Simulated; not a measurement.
PBE against CCSD(T) for [BeH2]+. Each level is taken at its own relaxed geometries (where no basis is named, def2-TZVP; no orbitals frozen; DFT functionals carry a dispersion term only where D3 is named; B3LYP without a tag has the VWN-RPA local term).

The structure compared is the lowest at CCSD(T) among those that both levels reach and that pass the checks made (modes over 15 cm⁻¹, clear bonding, no singlet with degenerate open orbitals and, where defined, T1 under 0.022 for singlets or 0.03 for open shells and <S²> within 0.1 of the pure value). Its geometry at CCSD(T):

```xyz
3

Be    -0.5003    -0.4406    -0.0660
H      0.6611    -0.3548     0.7576
H     -0.1607     0.7954    -0.6916
```
Charge +1, spin multiplicity 2.

```csv
quantity,B3LYP/6-31G*,PBE,r2SCAN,B3LYP (VWN5),PBE0,CCSD(T),PBE − CCSD(T)
mean Be–H bond of the doublet (Å),1.417,1.427,1.414,1.421,1.411,1.426,+0.001
highest mode of the doublet (cm⁻¹),1829,1767,1822,1781,1834,1754,+13
harmonic zero-point energy of the doublet (kcal/mol),5.32,5.13,5.33,5.11,5.45,4.91,+0.22
```

Open shells are unrestricted. CCSD(T) started from a stationary point reached with PBE0/def2-TZVP. Only some starts were tried; other isomers or loose complexes may lie lower. Multiplicity 4 is left out (loose pieces at CCSD(T)). Modes are matched by rank, not by symmetry. The multiplicity alone is fixed; the levels may sit in different spatial states. 

CCSD(T) is a level with limits of its own, so these are differences from it and not errors. Differences are taken before rounding.
Like structures have the same bonds, angles within 12° and torsions within 30°; open shells and d-metal species must also agree within 0.045 Å and 12 % in the top mode, and such a diatomic may not be both longer by over 0.015 Å and stiffer by over 3 % at one level, to screen out the grossest mismatches of electronic state.
Bonds are judged by distance (1.2 times the sum of covalent radii, 1.32 for bridging hydrogen, 1.5 where pieces are held stiffly; atoms across a flat four-ring of two O, N, S or halogen bridges, and doubly bridged s-block atoms, are not joined).
